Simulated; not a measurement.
Reactions of C2H6O2Si, SMILES `O=CC(O)[SiH3]`.

Program: an electronic-structure code. Geometries: PBE0-D4/def2-TZVP. ΔE: electronic, gas phase. CCSD(T)/CBS adds triple-zeta CCSD(T) − MP2 to the extrapolated MP2 energy (def2 sets, frozen cores). This one scheme is used for every species. DFT in def2-TZVPP. For Ge, Se outer-core shells are correlated without core-valence functions, which leaves a few kJ/mol of doubt a bond. Scalar relativity is left out up to krypton. One conformer a species, not always the lowest. Close contacts that the SMILES don't draw, and that count in the energies: S···B 2.10 Å in `B[Si](C)(F)S`.

| reaction | r2SCAN-D4 (kJ/mol) | PBE0-D4 (kJ/mol) | MP2/CBS(def2) (kJ/mol) | CCSD(T)/CBS(def2) (kJ/mol) |
| --- | --- | --- | --- | --- |
| `O=CC(O)[SiH3]` + `C=C(N)S` → `C=C(N)S[SiH3]` + `O=CCO` | -68 | -72 | -75 | -72 |
| `O=CC(O)[SiH3]` + `B[Si](C)(F)S` → `B[Si](C)(F)[SiH3]` + `O=CC(O)S` | 122 | 118 | 127 | 111 |
| `O=CC(O)[SiH3]` + `[GeH3][SeH]` → `[SiH3][Se][GeH3]` + `O=CCO` | -72 | -76 | -83 | -78 |
| `O=CC(O)[SiH3]` + H₂O → `OC(O)[SiH3]` + `C=O` | 78 | 77 | 84 | 76 |
| `O=CC(O)[SiH3]` + `[NH2][Ge][OH]` → `[NH2][Ge][O][SiH3]` + `O=CCO` | -110 | -106 | -117 | -116 |

Largest T1 diagnostic: 0.015, for `C=O`.

Wall times of runs on species here (3 to 13 atoms): PBE0-D4/def2-TZVPP single point (14 runs), 0.2 to 4 s each; PBE0-D4/def2-TZVP vibrational analysis (12 runs), 0.8 s to 3 min each. They ran on 2 to 4 threads of various AMD EPYC, Arm Neoverse and Intel Xeon processors (where recorded). Some hosts were shared, so the times are rough. The program was a development build.
